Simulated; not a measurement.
`[F][Al]1[NH]C[S]1` → `F[C]1(S)[NH][AlH]1`  (isomerisation)

Calculated with an electronic-structure code (gas phase, PBE0-D4/def2-TZVP geometries, no zero-point term in ΔE). CCSD(T)/CBS adds triple-zeta CCSD(T) − MP2 to the extrapolated MP2 energy (def2 sets, frozen cores). DFT in def2-TZVPP. Each species was taken in one conformer, which may not be the lowest.

Is it downhill or uphill in electronic energy at CCSD(T)/CBS, and by how much? (An estimate is asked.)

The program gave: Uphill: ΔE = +114.4 kcal/mol.

What do these levels give: r2SCAN-D4, r2SCAN0-D4, PBE-QIDH, PBE, CCSD/def2-SVP, SCS-MP2/def2-QZVPP? (Estimate.)

The program gave: r2SCAN-D4 110.6, r2SCAN0-D4 114.0, PBE-QIDH 115.7, PBE 105.0, CCSD/def2-SVP 111.1, SCS-MP2/def2-QZVPP 116.8 kcal/mol.

Largest T1 diagnostic among the species: 0.015.

From BLYP to BHLYP (50 % exact exchange), in def2-TZVPP and without D4, ΔE moves by +9.7 kcal/mol. At CCSD(T), def2-SVP lies −4.9 kcal/mol from the extrapolated value and def2-TZVPP −0.4 kcal/mol.

Wall-clock times of runs on species here (8 atoms): PBE0-D4/def2-TZVPP single point (2 runs), 4 to 4.7 s each; PBE0-D4/def2-TZVP vibrational analysis (2 runs), 2.7 to 3.2 min each. They ran on 2 threads of Arm Neoverse V1 or Arm Neoverse V2. The hosts were shared with other jobs. The program was a development build.
